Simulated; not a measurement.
**Molecular dynamics of CH9AlOSSi**

input.yaml

```yaml
crystal:
  periodic: [false, false, false]
  atoms:
    - { symbol: Al, position_ang: [-0.0458, 0.3933, -0.5412] }
    - { symbol: S, position_ang: [2.3245, 1.4512, -0.0723] }
    - { symbol: O, position_ang: [-0.2836, -0.6506, 0.7418] }
    - { symbol: Si, position_ang: [-0.4778, -1.6664, 2.0095] }
    - { symbol: C, position_ang: [-0.5955, 0.2859, -2.4348] }
    - { symbol: H, position_ang: [0.6949, 2.11, 0.3047] }
    - { symbol: H, position_ang: [-0.2837, 2.1722, 0.3498] }
    - { symbol: H, position_ang: [2.3488, 0.8459, 1.1102] }
    - { symbol: H, position_ang: [0.6862, -1.4764, 2.8771] }
    - { symbol: H, position_ang: [-1.7236, -1.2699, 2.6624] }
    - { symbol: H, position_ang: [-0.5375, -3.017, 1.454] }
    - { symbol: H, position_ang: [-1.3061, 1.0763, -2.6845] }
    - { symbol: H, position_ang: [0.2634, 0.4164, -3.0978] }
    - { symbol: H, position_ang: [-1.0641, -0.671, -2.6789] }
magnetization:
  spin_polarized: true
basis:
  gaussian: { orbitals: "6-31G" }
hamiltonian:
  xc: pbe0
  dispersion: d4
md:
  timestep: 0.5
  n_steps: 150
  ensemble: nve
  temperature: 1000.0
  initial_velocities: maxwell_boltzmann
  seed: 967841
```

Launched with:

```bash
$ dft run input.yaml --threads 2 --pin off --max-ram 3072MiB --backend cpu --events-out ev --progress --plain --runs-dir out
```

It starts from a rough guess of a transition structure, not a stationary point.

Output, in part (step lines, the closing report, with atoms numbered from 0):

```
md step     0: t =     0.00 fs  T =  1000.0 K  F+E_penalty+E_count = -28523.85099481 eV  E_kin = 1.551120 eV  conserved = -28522.29987482 eV  (28 SCF iters)
[... lines left out ...]
Total energy: -28524.37145532 eV, -1048.2513164696 hartree
Atom 0 at     0.148426     0.117900    -0.593955 Å, force     2.066975     2.059474    -0.756970 eV/Å
Atom 1 at     2.326286     1.206080    -0.039463 Å, force    -0.949413    -0.568366    -0.469634 eV/Å
Atom 2 at    -0.593814    -0.469895     0.764923 Å, force    -0.401789    -1.080065     1.033610 eV/Å
Atom 3 at    -0.305251    -1.592821     2.016295 Å, force     0.039505    -1.277309    -0.750901 eV/Å
Atom 4 at    -0.374216     0.584682    -2.404547 Å, force     0.586145    -0.017804     0.833595 eV/Å
Atom 5 at    -4.939179     4.971044    -0.172172 Å, force    -0.180704     0.190944    -0.053866 eV/Å
Atom 6 at    -4.443087     4.446672    -0.027230 Å, force     0.181446    -0.191788     0.053973 eV/Å
Atom 7 at     2.646369     1.044612     1.299781 Å, force    -0.428850    -0.182768    -0.270923 eV/Å
Atom 8 at     0.011310    -3.059065     1.255378 Å, force    -0.470062     1.651061     1.172318 eV/Å
Atom 9 at     0.870102    -1.180649     2.855124 Å, force     0.156853    -0.097585    -0.048942 eV/Å
Atom 10 at    -1.530346    -1.483227     2.849069 Å, force    -0.180647    -0.483745     0.229918 eV/Å
Atom 11 at    -1.352564     0.416982    -2.747859 Å, force    -1.774136    -0.421737     0.008825 eV/Å
Atom 12 at    -0.204404     1.645285    -2.459724 Å, force     0.352439     0.737469    -0.235605 eV/Å
Atom 13 at     0.243770     0.074328    -3.104455 Å, force     1.002238    -0.317781    -0.745398 eV/Å
Dipole moment:    -0.469554    -0.517580     0.014425 e Å
```

The steps, from the saved trajectory:

```
time (fs)  T (K)  potential energy less start (eV)  conserved less start (meV/atom)
        0   1000                             0.000                             0.00
      2.5    858                             0.221                             0.07
        5    768                             0.361                             0.08
      7.5    728                             0.424                             0.17
       10    835                             0.258                             0.16
     12.5   1115                            -0.180                            -0.12
       15   1284                            -0.441                            -0.05
     17.5   1359                            -0.555                             0.10
       20   1459                            -0.712                             0.03
     22.5   1459                            -0.706                             0.41
       25   1416                            -0.643                             0.13
     27.5   1423                            -0.655                             0.07
       30   1341                            -0.522                             0.43
     32.5   1476                            -0.741                            -0.21
       35   1261                            -0.400                             0.26
     37.5   1254                            -0.394                            -0.01
       40   1189                            -0.295                            -0.15
     42.5   1089                            -0.135                             0.18
       45   1150                            -0.234                            -0.10
     47.5   1341                            -0.534                            -0.32
       50   1299                            -0.460                             0.21
     52.5   1441                            -0.687                            -0.26
       55   1611                            -0.954                            -0.41
     57.5   1445                            -0.686                             0.29
       60   1521                            -0.814                            -0.38
     62.5   1382                            -0.597                            -0.34
       65   1062                            -0.093                             0.28
     67.5   1074                            -0.118                            -0.28
       70   1151                            -0.238                            -0.32
     72.5   1094                            -0.141                             0.30
       75   1333                            -0.520                            -0.31
```

The run went to its last step. The conserved energy stayed within 0.59 meV per atom of its start (net change -0.31 meV per atom), so the integration is sound. A run of 0.075 ps of so small a system gives no equilibrium averages. The orbitals were unrestricted but ended closed-shell. Limits of this set-up: no polarisation functions.

The planned step would form Al1–H7, S2–H6 and break Al1–S2, H6–H7. These pairs go: Al1–H7 2.00 → 6.34 Å, S2–H6 1.80 → 8.18 Å, Al1–S2 2.64 → 2.50 Å, H6–H7 0.98 → 0.74 Å. In the last frame they stand as before the step (other bonds may differ from the relaxed reactants and products). It ends as CH7AlOSSi + H2. Pairs count as bonded within 1.25 times the sum of covalent radii (0.12 Å more for H–H).

Last frame:

```xyz
14
Properties=species:S:1:pos:R:3
Al 0.148 0.118 -0.594
S 2.326 1.206 -0.040
O -0.594 -0.470 0.765
Si -0.305 -1.593 2.016
C -0.374 0.585 -2.405
H -4.939 4.971 -0.172
H -4.443 4.447 -0.027
H 2.646 1.045 1.300
H 0.011 -3.059 1.255
H 0.870 -1.181 2.855
H -1.530 -1.483 2.849
H -1.353 0.417 -2.748
H -0.204 1.645 -2.460
H 0.244 0.074 -3.104
```

Time of the run: 20 min on 2 threads of Arm Neoverse N1, on a shared host, peak memory 0.27 GiB.
